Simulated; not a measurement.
Results of a calculation; reference values are marked as such.
All-electron atom: Nd4+ in [Xe] 5d2 (not the ground configuration). Code: a radial shooting solver on a logarithmic mesh with Libxc functionals. Model: Dirac Kohn-Sham, PBEsol, spin-unpolarised, spherical densities, finite nucleus; open shells are shared between the two j in proportion to 2j + 1; Fermi nuclear charge, rms radius 4.9123 fm.

Radial electron density D(r) = 4 pi r^2 rho(r):

```
   r/bohr * D(r) (the largest magnitude, 104, reaches the edge; | marks zero)
 0.001475 |  *
 0.001952 |    *
 0.002582 |       *
 0.003444 |           *
 0.004557 |                *
 0.006078 |                       *
 0.008042 |                              *
  0.01064 |                                     *
  0.01419 |                                         *
  0.01878 |                                         *
  0.02484 |                                       *
  0.03314 |                                     *
  0.04384 |                                         *
  0.05801 |                                                  *
  0.07737 |                                                      *
   0.1024 |                                              *
   0.1365 |                                        *
   0.1807 |                                              *
    0.239 |                                            *
   0.3188 |                         *
   0.4218 |                 *
   0.5582 |                    *
   0.7444 |             *
    0.985 |      *
    1.303 |    *
    1.738 |  *
      2.3 |*
    3.068 *
    4.059 *
     5.37 *
```

D(r) has 4 maxima, at r = 0.0165, 0.0732, 0.204, 0.554 bohr, and minima at 0.0318, 0.134, 0.409 bohr, inside which lie 2.01, 11.19, 28.93 electrons.

Timing: the calculation behind this took 0.18 s of wall time on one thread of Arm Neoverse N1. The host was shared, so the time is rough.
